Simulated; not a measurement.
**Which isomer of GeH5OSi gives these data?**

These gas-phase data were calculated for one isomer of GeH5OSi at PBE0-D3(BJ)/def2-SVP (harmonic, unscaled wavenumbers; equilibrium rotational constants with average atomic masses):

| Property | Result |
| --- | --- |
| rotational constants | 15.68, 2.318, 2.097 GHz |
| all wavenumbers above 1500 cm⁻¹ | 3922, 2206, 2184, 2138, 2115 |

Candidates:

(1) `[SiH2][O][GeH3]`, a doublet
(2) `[SiH3][O][GeH2]`, a doublet
(3) `O[SiH2][GeH2]`, a doublet

Task: Which candidate do the data belong to?

Result: Candidate (3). The band at 3922 cm⁻¹ lies where the O–H stretch is expected; (1), (2) have no mode between 3300 and 4000 cm⁻¹.

The same quantities for all candidates:

```tsv
	rotational constants (GHz)	wavenumbers above 1500 cm⁻¹	E above the lowest, PBE0-D3(BJ)/def2-SVP (kcal/mol)
(1)	32.94, 2.097, 2.04	2203, 2195, 2167, 2162, 2147	6.3
(2)	33.14, 2.05, 1.995	2255, 2228, 2216, 2106, 2045	0.0
(3)	15.68, 2.318, 2.097	3922, 2206, 2184, 2138, 2115	2.1
```

Each candidate is one conformer. Open shells are spin-unrestricted. Programs: an electronic-structure code.

Timing: 6 timed runs behind this (inputs of 8 atoms) took 46 s to 2 min of wall time each (median 1.7 min), on 2 threads of Intel Xeon Platinum 8259CL (Skylake/Cascade Lake). The hosts were shared, and the program was a development build.
